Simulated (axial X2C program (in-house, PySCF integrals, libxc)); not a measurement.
## How the levels of CfCN⁺ (f10 s0 orbitals) move with the bond length

Calculated with an in-house all-electron X2C program for linear molecules (integrals from PySCF): two-component X2C with atomic mean-field Coulomb and Gaunt terms, basis Cf dyall-v3z, C dyall-v3z, N dyall-v3z (cores contracted in-house). Orbitals come from Hartree–Fock averaged over the configuration Cf f10 s0; CI then distributes these electrons over the f, s shells of Cf.

At Cf–C–N held linear, bonds 2.389 and 1.160 Å (the second held):

```json
{"Ω": "8", "energy (cm⁻¹)": "0", "g∥": "19.64", "configuration": "100% f10"}
{"Ω": "7", "energy (cm⁻¹)": "267", "g∥": "17.14", "configuration": "100% f10"}
{"Ω": "6", "energy (cm⁻¹)": "378", "g∥": "14.70", "configuration": "100% f10"}
{"Ω": "5", "energy (cm⁻¹)": "433", "g∥": "12.25", "configuration": "100% f10"}
{"Ω": "4", "energy (cm⁻¹)": "485", "g∥": "9.79", "configuration": "100% f10"}
{"Ω": "3", "energy (cm⁻¹)": "547", "g∥": "7.32", "configuration": "100% f10"}
{"Ω": "2", "energy (cm⁻¹)": "612", "g∥": "4.87", "configuration": "100% f10"}
{"Ω": "1", "energy (cm⁻¹)": "661", "g∥": "2.43", "configuration": "100% f10"}
{"Ω": "0", "energy (cm⁻¹)": "680", "g∥": "0.00", "configuration": "100% f10"}
{"Ω": "7", "energy (cm⁻¹)": "8477", "g∥": "16.37", "configuration": "100% f10"}
{"Ω": "6", "energy (cm⁻¹)": "8669", "g∥": "13.92", "configuration": "100% f10"}
{"Ω": "5", "energy (cm⁻¹)": "8807", "g∥": "11.61", "configuration": "100% f10"}
{"Ω": "4", "energy (cm⁻¹)": "8899", "g∥": "9.30", "configuration": "100% f10"}
{"Ω": "3", "energy (cm⁻¹)": "8966", "g∥": "6.96", "configuration": "100% f10"}
```

g∥ is the magnitude of 2⟨Lz + ge Sz⟩ for the +Ω component. The lowest 14 levels at most are listed.

At Cf–C–N held linear, bonds 2.819 and 1.160 Å (the second held):

```
Ω  energy (cm⁻¹)     g∥  configuration
8              0  19.64       100% f10
7            182  17.15       100% f10
6            283  14.70       100% f10
5            349  12.24       100% f10
4            403   9.79       100% f10
3            452   7.33       100% f10
2            494   4.88       100% f10
1            524   2.44       100% f10
0            534   0.00       100% f10
7           8473  16.36       100% f10
6           8622  13.95       100% f10
5           8733  11.62       100% f10
4           8813   9.29       100% f10
3           8873   6.96       100% f10
```

The lowest level lies 5140 cm⁻¹ above the lowest at the first distance.

Q: How does the gap from the lowest to the fifth level change between the two distances?

A: From 485 to 403 cm⁻¹, a factor of 0.83.

There is no dynamic correlation: spin–orbit spacings and, for f shells, spacings inside one term are the most reliable numbers, splittings between terms come out too wide, and energies between configurations are not reliable, so the lowest level need not be the ground state of the molecule. At most 4 roots were kept for each Ω > 0 (twice that for Ω = 0) within 2.2 eV of the lowest, so higher up levels can be missing between those listed; levels with Ω > 0 are doubly degenerate and listed once, Ω = 0 levels singly. States that fill the shells left empty in the average are placed too high. The molecule was held linear; bending was not examined.

Of two timed runs behind this (inputs of 3 atoms), the shorter took 4.6 s of wall time and the longer 5.3 s, on one thread of Arm Neoverse V1. The hosts were shared with other jobs, which can slow a run.
